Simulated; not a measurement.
Geometry optimisation, DFT PBE, scalar-relativistic, plane waves, PAW.

Input:

```yaml
crystal:
  lattice:
    - [0.0, 5.43, 5.43]
    - [5.43, 0.0, 5.43]
    - [5.43, 5.43, 0.0]
  atoms:
    - { symbol: Si, position: [0.0, 0.0, 0.0] }
    - { symbol: Si, position: [0.125, 0.125, 0.125] }
    - { symbol: Si, position: [0.0, 0.0, 0.5] }
    - { symbol: Si, position: [0.125, 0.125, 0.625] }
    - { symbol: Si, position: [0.0, 0.5, 0.0] }
    - { symbol: Si, position: [0.125, 0.625, 0.125] }
    - { symbol: Si, position: [0.0, 0.5, 0.5] }
    - { symbol: Si, position: [0.125, 0.625, 0.625] }
    - { symbol: Si, position: [0.5, 0.0, 0.0] }
    - { symbol: Si, position: [0.625, 0.125, 0.125] }
    - { symbol: Si, position: [0.5, 0.0, 0.5] }
    - { symbol: Si, position: [0.625, 0.125, 0.625] }
    - { symbol: Si, position: [0.5, 0.5, 0.0] }
    - { symbol: Si, position: [0.625, 0.625, 0.125] }
    - { symbol: Si, position: [0.5, 0.5, 0.5] }
    - { symbol: Si, position: [0.625, 0.625, 0.625] }
    - { symbol: P, position: [0.7552665, 0.2487526, 0.7405239], spin: 1.0 }
magnetization:
  spin_polarized: true
basis:
  ecutwfc: 420.0
kpoints:
  mp_grid: { grid: [2, 2, 2] }
hamiltonian:
  xc: pbe
  pseudopotentials: { kind: paw, paw: { folder: soft_1 } }
scf:
  occupations: { method: gaussian, width: 0.02 }
  lower_state_search: "off"
relax:
  f_tol: 0.03
  max_steps: 60
  adjacent_minimum: "off"
output:
  write_density: true
  write_potential: true
  elf: true
  volumetric_format: npy
```

Command:

```bash
$ dft run input.yaml --threads 2 --pin off --max-ram 5120MiB --backend cpu --events-out ev --progress --plain --runs-dir out
```

**Question.** Where does it end, and by what steps?

**Answer.** The run converged. The force dipped under the threshold on the way, but the program's further checks kept it going. Limits of this set-up: coarse k mesh. After 6 steps the energy has fallen by 0.119 eV; Si3 moved furthest, 0.05 Å.

```csv
step,energy less start (eV),largest force component (eV/Å),accepted
0,0.0000,0.774,yes
1,-0.1082,0.209,yes
2,-0.1178,0.074,yes
3,-0.1170,0.038,no
4,-0.1184,0.024,yes
5,-0.1187,0.008,yes
6,-0.1187,0.003,yes
```

```xyz
17
Lattice="0.0000 5.4300 5.4300 5.4300 0.0000 5.4300 5.4300 5.4300 0.0000" Properties=species:S:1:pos:R:3
Si 0.000 0.035 -0.002
Si 1.366 1.350 1.365
Si 2.667 2.717 -0.002
Si 4.054 4.088 1.374
Si 2.716 0.002 2.713
Si 4.064 1.350 4.063
Si 5.430 2.718 2.761
Si 6.797 4.084 4.061
Si 0.000 2.717 2.680
Si 1.366 4.083 4.062
Si 2.709 5.427 2.717
Si 4.054 6.771 4.057
Si 2.748 2.717 5.428
Si 4.064 4.082 6.795
Si 5.430 5.384 5.427
Si 6.800 6.772 6.803
P 5.407 8.126 5.449
```

The run took 65 s on 2 threads of Intel(R) Xeon(R) Platinum 8488C (Sapphire Rapids), on a shared host, peak memory 0.75 GiB.
